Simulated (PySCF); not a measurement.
Isomers C7H9F:

A. SMILES FC/C(=C\C=C)C=C
B. SMILES CC1=C(F)[C@@H]2C[C@@H]2C1
C. SMILES C=C/C=C\[C@H](F)C=C

Spectrum 1. 1H NMR (400 MHz, computed): δ 6.72 (m, 1H), 6.21 (m, 1H), 6.18 (m, 1H), 5.94 (m, 1H), 5.93 (m, 1H), 5.82 (m, 1H), 5.59 (m, 1H), 5.57 (m, 1H), 5.52 (m, 1H). 13C{1H} NMR (computed): δ 144.1 (CH), 140.7 (CH), 139.4 (CH), 135.5 (CH), 127.0 (CH2), 118.4 (CH2), 94.0 (CH).

Spectrum 2. 1H NMR (400 MHz, computed): δ 7.14 (m, 1H), 6.56 (m, 1H), 6.35 (m, 1H), 5.94 (m, 1H), 5.76 (m, 1H), 5.69 (m, 1H), 5.66 (m, 1H), 5.52 (m, 2H). 13C{1H} NMR (computed): δ 146.4 (CH), 143.9 (CH), 142.4 (C), 139.5 (CH), 129.7 (CH2), 124.4 (CH2), 79.1 (CH2).

Spectrum 3. 1H NMR (400 MHz, computed): δ 2.55 (m, 1H), 2.20 (m, 1H), 1.84 (m, 1H), 1.65 (s, 3H), 1.59 (m, 1H), 0.83 (m, 1H), 0.04 (m, 1H). 13C{1H} NMR (computed): δ 171.5 (C), 114.5 (C), 39.5 (CH2), 24.7 (CH), 19.3 (CH2), 14.9 (CH), 13.3 (CH3).

All values are calculated (PySCF 2.14.0 with density-fitted response routines): NMR shieldings at PBE0/pcSseg-1/GIAO, GFN2-xTB structure. No relativistic terms, fast rotation and ring inversion assumed for equivalent nuclei, one conformer, no solvent.

Referencing at the same level of theory: 1H and 13C against TMS. Splittings of carbon signals by F and P are missing where no couplings were computed. Where no couplings were computed, multiplicities follow the n + 1 count of equivalent neighbours, and m marks all less simple cases (inequivalent or close neighbours, rings, F or P nearby). Shifts are as computed. Against solution values, carbons near 30 ppm lie about +3 ppm off and those near 130 ppm about +5 ppm. Of 1211 compounds with measured shifts, 218 miss one by over three times the rms of a fit or turn the order of signals round; such compounds aren't used in these exercises.

Match each spectrum to its structure.

Answers

1–C, 2–A, 3–B.

- Spectrum 1 (C): 7 13C signals; δC 144.1 is an alkene CH; δC 140.7 is an alkene CH.
- Spectrum 2 (A): 7 13C signals; δC 146.4 is an alkene CH; δC 143.9 is an alkene CH.
- Spectrum 3 (B): 7 13C signals; δC 114.5 is a fully substituted alkene carbon; δC 39.5 is an allylic sp3 CH2.

Timing: 3 timed runs behind this (PBE0/pcSseg-1 NMR shielding; inputs of 17 atoms) needed 22 to 27 s of wall time each, on one thread of Arm Neoverse V1 or Arm Neoverse V2. The hosts were shared with other jobs.
